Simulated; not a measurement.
Problem. Cm21+, 75 electrons, occupied as [Xe] 4f14 5d7. All-electron calculation, Dirac Kohn-Sham, LB94 model potential, spin-unpolarised, spherical densities, finite nucleus; open shells fill j = l - 1/2 first; Fermi nuclear charge, rms radius 5.8153 fm. Program: a radial shooting solver on a logarithmic mesh with Libxc functionals.

Spin-orbit splittings of the eigenvalues, e(l+1/2) - e(l-1/2), with zeta = 2 splitting/(2l+1) and mean radii in bohr:

| shell | occ. | splitting (eV) | zeta (eV) | <r> j=l-1/2 | <r> j=l+1/2 |
|---|---|---|---|---|---|
| 2p | 6 | 4773 | 3182 | 0.04243 | 0.05324 |
| 3p | 6 | 1112 | 741.3 | 0.1289 | 0.1482 |
| 3d | 10 | 220.3 | 88.12 | 0.1274 | 0.1331 |
| 4p | 6 | 296.4 | 197.6 | 0.2952 | 0.3325 |
| 4d | 10 | ? | ? | 0.3268 | 0.3376 |
| 4f | 14 | 14.83 | 4.238 | 0.3210 | 0.3261 |
| 5p | 6 | 81.82 | 54.55 | 0.6129 | 0.6808 |
| 5d | 7 | 13.66 | 5.462 | 0.7239 | 0.7430 |

Estimate the 4d splitting.

Solution. 54.04 eV (zeta = 21.62 eV).

Timing: the calculation behind this took 0.2 s of wall time on one thread (processor not recorded).
